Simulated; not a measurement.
Correlation energies from several functionals, in hartree. Species: Si4+ [Ne]; Ba+ [Xe] 6s1; Sn4+ [Kr] 4d10. All-electron calculation, non-relativistic Kohn-Sham, exchange-only PBE, spin-polarised, spherical densities, point nucleus. Program: a radial shooting solver on a logarithmic mesh with Libxc functionals. Every spin shell is full or empty, so the densities are truly spherical. Functionals are evaluated on that one density, not self-consistently.

functional      Si4+      Ba+     Sn4+
PW92        -0.87655  -5.3185  -4.5792
VWN5        -0.88107  -5.3411  -4.5995
Wigner      -0.53527  -2.9135  -2.4906
Chachiyo    -0.86176  -5.2511  -4.5212
PBEsol      -0.45937  -3.3737  -2.8746
LYP         -0.42904  -2.8068  -2.4021
PW91        -0.43310  -3.2241  -2.7536
AM05        -0.79140  -4.9625  -4.2709
OP (B88)    -0.43379  -2.7258  -2.3530
SCAN        -0.37837  -2.9861  -2.5173
Tao-Mo      -0.35319  -2.8868  -2.4605

Timing: 3 timed runs behind this needed 0.14 to 0.33 s of wall time each, on one thread (processor not recorded).
